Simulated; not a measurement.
CH₅NOSeSi (`N=C(O)[SiH2][SeH]`) at its PBE0-D4/def2-TZVP geometry, where that method's forces vanish. Total charge 0; spin multiplicity 1.

```
atom    x (Å)    y (Å)    z (Å)
  N1   0.4198   1.5298   0.6748
  C2  -0.2012   0.4293   0.6462
  O3  -1.4326   0.1628   1.1375
 Si4   0.6198  -1.0410  -0.2291
 Se5  -0.2058  -1.2524  -2.3373
  H6  -0.1044   2.2835   1.1282
  H7  -1.8163   0.9670   1.5141
  H8   2.0780  -0.7996  -0.2295
  H9   0.2659  -2.3097   0.4505
 H10   0.3768   0.0303  -2.7553
```

**Question.** For each bond, give half the difference of the two atoms' forces along it (eV/Å; positive pushes the atoms apart) under PBE-D4, r2SCAN-D4, B3LYP-D4, ωB97M-V in def2-TZVPP. (Best estimate.)

**Answer.** Computed: 
| bond | length (Å) | PBE-D4 | r2SCAN-D4 | B3LYP-D4 | ωB97M-V |
| --- | --- | --- | --- | --- | --- |
| N1–C2 | 1.264 | 0.55 | 0.23 | 0.06 | -0.01 |
| N1–H6 | 1.024 | 0.20 | -0.01 | -0.06 | -0.06 |
| C2–O3 | 1.352 | 0.28 | 0.27 | 0.32 | 0.29 |
| C2–Si4 | 1.898 | -0.21 | -0.13 | -0.12 | -0.06 |
| O3–H7 | 0.967 | 0.43 | 0.04 | -0.05 | -0.15 |
| Si4–Se5 | 2.274 | 0.14 | 0.05 | 0.20 | 0.01 |
| Si4–H8 | 1.478 | 0.07 | -0.03 | -0.12 | -0.14 |
| Si4–H9 | 1.482 | 0.09 | -0.02 | -0.12 | -0.13 |
| Se5–H10 | 1.469 | 0.27 | -0.01 | 0.04 | -0.10 |

B3LYP here is the variant with VWN-RPA as its local correlation; programs differ in this.

Wall-clock times of runs on this molecule (10 atoms): PBE-D4/def2-TZVPP single point, 3.3 s; PBE0-D4/def2-TZVPP single point, 4.3 s; r2SCAN-D4/def2-TZVPP single point, 6.5 s; B3LYP-D4/def2-TZVPP single point, 7 s; wB97M-V/def2-TZVPP single point, 16 s; PBE0-D4/def2-TZVP relaxation, 83 s. They ran on 4 threads of Arm Neoverse V1. The hosts were shared with other jobs. The program was a development build.
